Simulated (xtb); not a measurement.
xtb input (GFN2-xTB):

```bash
xtb mol.xyz --gfn 2 --sp --chrg -1 --uhf 0
```
mol.xyz:
```
4

C     -1.30140524    -1.18480293     0.04320733
I      0.21068024     0.19180387    -0.00699469
H     -1.68009966    -1.49242257     1.00329335
H     -1.67752164    -1.56436514    -0.89181858
```

End of the output:

```
         :::::::::::::::::::::::::::::::::::::::::::::::::::::
         ::                     SUMMARY                     ::
         :::::::::::::::::::::::::::::::::::::::::::::::::::::
         :: total energy              -7.058524302850 Eh    ::
         :: gradient norm              0.054802603997 Eh/a0 ::
         :: HOMO-LUMO gap              2.610192619018 eV    ::
         ::.................................................::
         :: SCC energy                -7.108762307875 Eh    ::
         :: -> isotropic ES            0.148875938151 Eh    ::
         :: -> anisotropic ES         -0.001441678290 Eh    ::
         :: -> anisotropic XC         -0.000315209447 Eh    ::
         :: -> dispersion             -0.002237485665 Eh    ::
         :: repulsion energy           0.050238005026 Eh    ::
         :: add. restraining           0.000000000000 Eh    ::
         :: total charge              -1.000000000000 e     ::
         :::::::::::::::::::::::::::::::::::::::::::::::::::::

           -------------------------------------------------
          |                Property Printout                |
           -------------------------------------------------

    * Orbital Energies and Occupations

         #    Occupation            Energy/Eh            Energy/eV
      -------------------------------------------------------------
         1        2.0000           -0.4824443             -13.1280
         2        2.0000           -0.2878917              -7.8339
         3        2.0000           -0.2222761              -6.0484
         4        2.0000           -0.2084715              -5.6728
         5        2.0000           -0.1785254              -4.8579
         6        2.0000           -0.1641343              -4.4663
         7        2.0000           -0.0120235              -0.3272 (HOMO)
         8                          0.0838993               2.2830 (LUMO)
         9                          0.2903898               7.9019
        10                          0.2933399               7.9822
        11                          0.3295567               8.9677
        12                          0.3514632               9.5638
        13                          0.4304621              11.7135
        14                          0.5760305              15.6746
        15                          0.7758769              21.1127
Note: The following floating-point exceptions are signalling: IEEE_DENORMAL
normal termination of xtb
      -------------------------------------------------------------
                  HL-Gap            0.0959228 Eh            2.6102 eV
             Fermi-level            0.0359379 Eh            0.9779 eV

     #   Z          covCN         q      C6AA      α(0)
     1   6 C        2.814    -0.264    35.186     9.719
     2  53 I        0.970    -0.463   407.708    34.856
     3   1 H        0.930    -0.137     7.050     4.152
     4   1 H        0.930    -0.137     7.050     4.152

 Mol. C6AA /au·bohr⁶  :        986.609237
 Mol. C8AA /au·bohr⁸  :      59416.183024
 Mol. α(0) /au        :         52.879104

Wiberg/Mayer (AO) data.
largest (>0.10) Wiberg bond orders for each atom

 ---------------------------------------------------------------------------
     #   Z sym  total        # sym  WBO       # sym  WBO       # sym  WBO
 ---------------------------------------------------------------------------
     1   6 C    2.970 --     2 I    1.015     4 H    0.978     3 H    0.978
     2  53 I    1.017 --     1 C    1.015
     3   1 H    0.981 --     1 C    0.978
     4   1 H    0.981 --     1 C    0.978
 ---------------------------------------------------------------------------

Topologies differ in total number of bonds
Writing topology from bond orders to xtbtopo.mol

molecular dipole:
                 x           y           z       tot (Debye)
 q only:        1.333       1.213      -0.044
   full:        0.714       0.650      -0.024       2.454
molecular quadrupole (traceless):
                xx          xy          yy          xz          yz          zz
 q only:       -2.148      -6.041      -1.014       0.222       0.151       3.163
  q+dip:       -2.990      -6.830      -1.706       0.249       0.234       4.695
   full:       -2.781      -5.549      -1.736       0.201       0.230       4.516

           -------------------------------------------------
          | TOTAL ENERGY               -7.058524302850 Eh   |
          | GRADIENT NORM               0.054802603997 Eh/α |
          | HOMO-LUMO GAP               2.610192619018 eV   |
           -------------------------------------------------

------------------------------------------------------------------------
------------------------------------------------------------------------
 total:
 SCF:
```

This state (charge -1, singlet) is run at the relaxed geometry of the species with charge 0 and multiplicity 2.
